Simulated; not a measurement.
Results of a calculation; reference values are marked as such.
Coulomb parameter of the 5f shell of the nobelium ion No3+ in the model configuration [Rn] 5f12 7s1, as a second difference U = [E(n + 0.5) + E(n - 0.5) - 2 E(n)] / (0.5)^2 with all orbitals relaxed. "Bare": the charge of the atom changes with n. "Screened": the 7s shell takes up the change at fixed total charge, which measures U(5f,5f) + U(7s,7s) - 2 U(5f,7s). Level of theory: scalar-relativistic Kohn-Sham, PBE, spin-unpolarised, spherical densities, point nucleus (a radial shooting solver on a logarithmic mesh with Libxc functionals).

case               configuration  E - E(n) (eV)
start              [Rn] 5f12 7s1          0.000
bare +0.5        [Rn] 5f12.5 7s1        -19.858
bare -0.5        [Rn] 5f11.5 7s1         24.144
screened +0.5  [Rn] 5f12.5 7s0.5         -7.640
screened -0.5  [Rn] 5f11.5 7s1.5          8.982

U(bare) = 17.141 eV, U(screened by 7s) = 5.370 eV, against the Slater integral F0(5f,5f) = 25.290 eV with frozen orbitals.

Cost: 5 timed runs behind this took 0.16 to 0.17 s of wall time each (median 0.16 s), on one thread (processor not recorded).
